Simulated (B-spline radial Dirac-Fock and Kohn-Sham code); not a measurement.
# Pu⁵¹⁺: scattering cross sections and density moments

System: Pu⁵¹⁺ in the configuration 1s2 2s2 2p6 3s2 3p6 3d10 4s2 4p6 4d7.

Level of theory: relativistic Hartree-Fock (Dirac-Fock) wave functions, averaged over the configuration; a radial finite-basis atomic code.

| Property | Result |
| --- | --- |
| Sum of ⟨r⟩ | 7.434 bohr |
| Sum of ⟨r²⟩ | 1.974 bohr² |
| Sum of ⟨1/r⟩ | 723.21 per bohr |
| Langevin diamagnetic susceptibility | -1.56 × 10⁻⁶ cm³/mol |
| Lamb shielding (α²/3)Σ⟨1/r⟩ | 12840 ppm |

Coherent scattering is the Thomson cross section weighted by f₀², without anomalous dispersion; incoherent scattering is Klein-Nishina weighted by S. The Lamb formula is the non-relativistic shielding expression. Electron correlation is left out. A dash stands where the photon energy is too low for the approximation behind that column; near and below the binding energies the other columns are rough too.

```
hν (keV)  coherent (b)  incoherent (b)  incoherent per electron (b)
       1          1227               –                            –
       2          1219               –                            –
       5          1166               –                            –
      20         654.9           5.535                        0.129
      50         234.7           11.66                        0.271
     200         26.16           14.65                        0.341
     500         5.025           11.70                        0.272
    1000         1.345           8.855                        0.206
```

Incoherent scattering overtakes coherent scattering between 200 and 500 keV.

Values without a named source are computed, but for edge energies of neutral atoms, which are taken from tables.
